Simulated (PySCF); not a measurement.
Isomers of C3H3F2NSi, mass 119.000 u with the commonest isotopes. Theory: wB97X-D/def2-SVPD in PySCF (dipole) on a GFN2-xTB geometry, gas phase. One conformer each, none proved a minimum here; rigid rotors.

Task: Order these by radius of gyration √(Σ m r²/M), largest first.
A. `[N:1]#[C:2]/[CH:3]=[CH:4]\[SiH:5]([F:6])[F:7]` with C3–C4–Si5–F6 130°
B. `N#C[C@@]1(F)[SiH2][C@@H]1F`
C. `N#C[C@@]1(F)[SiH2][C@H]1F`
D. `[CH2:1]=[C:2]([C:3]#[N:4])[SiH:5]([F:6])[F:7]` with C1–C2–Si5–F6 -2°
E. `[N:1]#[C:2]/[CH:3]=[CH:4]/[SiH:5]([F:6])[F:7]` with C3–C4–Si5–F6 -12°
F. `N#CC([SiH3])=C(F)F`
G. `N#C/C(F)=C(\F)[SiH3]`

Result: E (2.260 Å), A (2.055 Å), G (2.009 Å), F (1.965 Å), D (1.937 Å), B (1.826 Å), C (1.798 Å).

Task: Order these by dipole moment, smallest first.
A. `F[C@@H]1[C@]([SiH2]1)(C#N)F`
B. `N#C[C@@]1(F)[SiH2][C@H]1F`
C. `[N:1]#[C:2]/[CH:3]=[CH:4]/[SiH:5]([F:6])[F:7]` with C3–C4–Si5–F6 -12°
D. `N#CC([SiH3])=C(F)F`
E. `[CH2:1]=[C:2]([C:3]#[N:4])[SiH:5]([F:6])[F:7]` with C1–C2–Si5–F6 -2°

Result: C (2.81 D), E (3.17 D), D (3.72 D), A (4.39 D), B (5.17 D).

Task: Order these by rotational constant B, smallest first.
A. `[CH2:1]=[C:2]([C:3]#[N:4])[SiH:5]([F:6])[F:7]` with C1–C2–Si5–F6 -2°
B. `[N:1]#[C:2]/[CH:3]=[CH:4]\[SiH:5]([F:6])[F:7]` with C3–C4–Si5–F6 130°
C. `N#C[C@@]1(F)[SiH2][C@H]1F`
D. `N#CC([SiH3])=C(F)F`
E. `N#C/C(F)=C(\F)[SiH3]`
F. `[N:1]#[C:2]/[CH:3]=[CH:4]/[SiH:5]([F:6])[F:7]` with C3–C4–Si5–F6 -12°
G. `N#C[C@@]1(F)[SiH2][C@@H]1F`

Result: F (932.8 MHz), B (1152 MHz), E (1416 MHz), A (1533 MHz), G (1756 MHz), C (1951 MHz), D (2040 MHz).

| SMILES | point group | Ia (u·Å²) | Ib (u·Å²) | Ic (u·Å²) | κ | μa (D) | μb (D) | μc (D) |
| --- | --- | --- | --- | --- | --- | --- | --- | --- |
| N#C[C@@]1(F)[SiH2][C@@H]1F | C1 | 171.14 | 287.79 | 334.82 | -0.66 | 3.09 | 3.11 | 0.03 |
| N#CC([SiH3])=C(F)F | – | 214.67 | 247.67 | 456.43 | 0.50 | 0.53 | 3.68 | 0.02 |
| C=C(C#N)[SiH](F)F | C1 | 138.99 | 329.74 | 424.07 | -0.72 | 1.28 | 2.83 | 0.62 |
| N#C[C@@]1(F)[SiH2][C@H]1F | C1 | 198.74 | 259.10 | 311.33 | -0.29 | 4.86 | 1.65 | 0.61 |
| N#C/C=C/[SiH](F)F | C1 | 83.04 | 541.79 | 591.17 | -0.97 | 2.09 | 0.22 | 1.86 |
| N#C/C=C\[SiH](F)F | near Cs | 120.23 | 438.57 | 445.93 | -0.99 | 0.24 | 2.48 | 1.39 |
| N#C/C(F)=C(\F)[SiH3] | Cs | 126.62 | 356.80 | 477.51 | -0.76 | 4.22 | 0.65 | 0.00 |

Cost: 7 timed runs behind this (TDDFT wB97X-D/def2-SVPD; inputs of 10 atoms) took 28 to 35 s of wall time each (median 29 s), on one thread of Arm Neoverse V1 or Intel Xeon Platinum 8259CL. The hosts were shared with other jobs, which can slow a run.
